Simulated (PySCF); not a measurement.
# Two-component Hartree-Fock for Md(81+) (mendelevium, charge +81)

Start: [Ar] 3d2; 3d3/2 filled at m_j = +1/2, +3/2. Calculated with PySCF 2.14 in an uncontracted even-tempered set (14 s from 34 bohr⁻², ratio 2.8; 13 p from 44 bohr⁻², ratio 2.8; 8 d from 44 bohr⁻², ratio 2.8; 3 f from 140 bohr⁻², ratio 3): generalised Hartree-Fock with the X2C-1e Hamiltonian and a Gaussian nucleus; one run each with spin-orbit coupling (SO) switched off, then screened by Boettger's factors.

| spinor shell | electrons | ε, spin-free (eV) | ε, screened SO (eV) | weight of nominal j (screened SO) | rms radius, screened SO (bohr) |
| --- | --- | --- | --- | --- | --- |
| 1s1/2 | 2 | -153795.5 | -153646.2 | 1.000 | 0.0131 |
| 2s1/2 | 2 | -35668.9 | -35617.9 | 1.000 | 0.0530 |
| 2p1/2 | 2 | -30043.3 | -34735.9 | 1.000 | 0.0440 |
| 2p3/2 | 4 | -30043.3 | -28493.5 | 1.000 | 0.0544 |
| 3s1/2 | 2 | -13786.1 | -13770.2 | 1.000 | 0.132 |
| 3p1/2 | 2 | -12176.4 | -13424.1 | 1.000 | 0.124 |
| 3d3/2 | 2 | -11179.0 | -11365.2 | 1.000 | 0.120 |

(1) Where does 3p3/2 lie, and what is the 3p spin-orbit splitting (screened SO)?

```json
{"quantity": "E (hartree)", "spin-free": "-27386.53829", "screened SO": "-27558.66763"}
{"quantity": "M_J", "spin-free": "2", "screened SO": "2"}
{"quantity": "⟨J²⟩", "spin-free": "8.000", "screened SO": "6.001"}
{"quantity": "⟨L²⟩", "spin-free": "12.000", "screened SO": "10.177"}
{"quantity": "⟨S²⟩", "spin-free": "2.000", "screened SO": "1.708"}
```

Each row is a mean over spinors that exchange with the open shell spreads, by up to 53.557 eV (3p1/2).

Breit and QED terms are absent; they matter most for the inner s and p1/2 levels.

Densities and radii are taken from the X2C orbitals without a picture-change correction, which distorts them close to the nucleus.

Without spin-orbit coupling the j labels of p, d and f shells carry no meaning; the spin-free column gives the mean over the occupied spinors of each nl shell, and its ⟨J²⟩ belongs to a mixture of degenerate components.

Results:

(1) At -11747.5 eV, 1676.7 eV above 3p1/2.

Of two timed runs behind this, the shorter took 6.5 s of wall time and the longer 13 s, on one thread of Arm Neoverse V1. The hosts were shared, so the times are rough. Work shared with other runs, such as the integrals, isn't counted.
